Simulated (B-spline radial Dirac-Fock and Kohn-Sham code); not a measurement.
Method: multi-electron Dirac-Fock with separately optimised hole states, Breit and Lamb-shift corrections added in first order. Computed with a radial atomic solver. The model has no electron correlation.

**Question.** Identify the element and charge state from the binding energies below (tabulated ground configuration; the least bound level is included).

| level | binding energy (eV) |
| --- | --- |
| L2 | 10674.3 |
| L3 | 9569.4 |
| M3 | 2351.8 |
| N2 | 729.3 |
| N3 | 673.3 |
| O1 | 314.8 |
| N6,7 | 309.2 |

**Answer.** Lu¹⁴⁺: Z = 71 with 57 electrons, [Kr] 4d10 4f10 5s1.

**Question.** Identify the element and charge state from the binding energies below (tabulated ground configuration; the least bound level is included).

```tsv
level	binding energy (eV)
1s	25732.2
2s	4958.7
2p1/2	4689.2
2p3/2	4529.3
3s	1787.0
3p1/2	1680.4
3p3/2	1644.1
```

**Answer.** Pd²⁸⁺: Z = 46 with 18 electrons, [Ne] 3s2 3p6. The hydrogen-like estimate √(E/Ry) = 43.5 for the K level lies 2.5 below Z (screening lowers it, relativity raises it); the outermost level, at 1644.1 eV, fixes the charge.

**Question.** An atom or ion in its tabulated ground configuration has these computed binding energies (the last is its least bound level). Which is it?

```
level  binding energy (eV)
    K             108956.5
   L1              24131.8
   L2              23418.0
   L3              20339.8
   M1               9190.5
   M2               8890.7
 M4,5               7626.3
```

**Answer.** Ra⁶⁶⁺: Z = 88 with 22 electrons, [Ar] 3d4. The hydrogen-like estimate √(E/Ry) = 89.5 for the K level lies 1.5 above Z (screening lowers it, relativity raises it); the outermost level, at 7626.3 eV, fixes the charge.

**Question.** An atom or ion in its tabulated ground configuration has these computed binding energies (the last is its least bound level). Which is it?

| level | binding energy (eV) |
| --- | --- |
| K | 20607.0 |
| L1 | 3468.1 |
| L2 | 3225.1 |
| L3 | 3119.5 |
| M1 | 1029.3 |
| M2 | 934.9 |
| M4,5 | 764.9 |

**Answer.** Mo¹⁸⁺: Z = 42 with 24 electrons, [Ar] 3d6. The hydrogen-like estimate √(E/Ry) = 38.9 for the K level lies 3.1 below Z (screening lowers it, relativity raises it); the outermost level, at 764.9 eV, fixes the charge.
